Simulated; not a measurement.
One change: `C=C(C)[SiH2][AlH2]` becomes `C=C(C)O[SiH3]`.

PBE0-D4/def2-TZVP geometries, multiplicity 1. Each molecule was computed in one conformer, which needn't be the lowest.

```
                               property  `C=C(C)[SiH2][AlH2]`
     HOMO energy (PBE0/def2-TZVPP) / eV                 -6.98
    HOMO energy (B3LYP/def2-TZVPP) / eV                 -6.79
    HOMO–LUMO gap (PBE/def2-TZVPP) / eV                  3.20
HOMO–LUMO gap (ωB97M-V/def2-TZVPP) / eV                  8.61
  HOMO–LUMO gap (B3LYP/def2-TZVPP) / eV                  4.61
  HOMO energy (ωB97M-V/def2-TZVPP) / eV                 -8.99
```

**Question.** Give the same properties after the change, and the shifts. (Estimate.)

**Answer.** The calculation gave: 
```
                               property  `C=C(C)O[SiH3]`  shift
     HOMO energy (PBE0/def2-TZVPP) / eV            -6.66   0.32
    HOMO energy (B3LYP/def2-TZVPP) / eV            -6.45   0.34
    HOMO–LUMO gap (PBE/def2-TZVPP) / eV             4.88   1.68
HOMO–LUMO gap (ωB97M-V/def2-TZVPP) / eV            10.80   2.19
  HOMO–LUMO gap (B3LYP/def2-TZVPP) / eV             6.48   1.87
  HOMO energy (ωB97M-V/def2-TZVPP) / eV            -8.90   0.09
```

With PBE0 the HOMO rises by 0.32 eV and the LUMO rises by 2.24 eV, so the gap widens by about 1.92 eV. PBE moves the HOMO by 0.44 eV and ωB97M-V by 0.09 eV.

Positive LUMOs are unbound, so they and the gaps depend on the basis.

B3LYP here is the variant with VWN-RPA as its local correlation; programs differ in this.

Wall times of runs on species here (13 to 14 atoms): PBE0-D4/def2-TZVPP single point (2 runs), 1.5 to 3.6 s each; B97M-V/def2-TZVPP single point (2 runs), 3.8 to 7.5 s each; wB97M-V/def2-TZVPP single point (2 runs), 5 to 11 s each; PBE0-D4/def2-TZVP relaxation (2 runs), 24 to 26 s each; PBE0-D4/def2-TZVP vibrational analysis (2 runs), 98 s to 2.5 min each. They ran on 4 threads of AMD EPYC 9R45 or Intel Xeon Platinum 8488C. The hosts were shared, and the program was a development build.
